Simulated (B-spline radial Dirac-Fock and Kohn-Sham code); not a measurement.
**The Pb-like isoelectronic sequence (82 electrons), Z = 94 to 103**

Model: Dirac-Fock energy differences between relaxed states, corrected for Breit and QED terms. Program: a B-spline atomic structure program. Binding energies in eV, tabulated ground configurations. Correlation energy is missing from these numbers.

```
  ion               configuration        1s    2p1/2   3p3/2   3d3/2  outermost level  NIST ionisation energy
Pu¹²⁺      [Xe] 4f14 5d10 6s2 6p2  121996.7  22482.6  4791.3  4191.5       190.3 (6p)                 200 ± 3
Am¹³⁺      [Xe] 4f14 5d10 6s2 6p2  125215.4  23197.2  4957.6  4347.8       212.3 (6p)                 225 ± 3
Cm¹⁴⁺  [Xe] 4f14 5d10 5f1 6s2 6p1  128501.5  23924.2  5119.9  4500.1       232.8 (6p)                253 ± 12
Bk¹⁵⁺      [Xe] 4f14 5d10 5f2 6s2  131849.1  24669.9  5285.0  4655.3       266.0 (5f)                279 ± 14
Cf¹⁶⁺      [Xe] 4f14 5d10 5f2 6s2         ?        ?       ?       ?                ?                       ?
Es¹⁷⁺      [Xe] 4f14 5d10 5f2 6s2  138761.9  26234.0  5640.3  4990.2       327.1 (5f)                342 ± 17
Fm¹⁸⁺      [Xe] 4f14 5d10 5f2 6s2  142325.1  27047.6  5823.3  5162.9       359.5 (5f)                377 ± 19
Md¹⁹⁺      [Xe] 4f14 5d10 5f2 6s2  145966.0  27883.2  6009.7  5339.0       393.1 (5f)                412 ± 21
No²⁰⁺      [Xe] 4f14 5d10 5f2 6s2  149684.2  28741.6  6199.7  5518.5       427.9 (5f)                448 ± 22
Lr²¹⁺      [Xe] 4f14 5d10 5f2 6s2  153476.4  29623.4  6393.2  5701.6       463.9 (5f)                487 ± 25
```

Question: Fill in the row of Cf¹⁶⁺.

Answer: 1s 135269.1, 2p1/2 25441.7, 3p3/2 5460.9, 3d3/2 4821.0, outermost 295.9 (5f), NIST 310 ± 15 eV.

NIST's values are for the lowest levels; a dash marks a value that is missing or belongs to another shell. Their kind here: theoretical. Where a p, d or f shell is open in either ion the computed value averages over both j values and all terms, while the table refers to the lowest levels; that difference holds spin-orbit splitting (largest in heavy or highly charged ions), term energies where several electrons share open shells, and correlation, and it can reach 10 % or more.
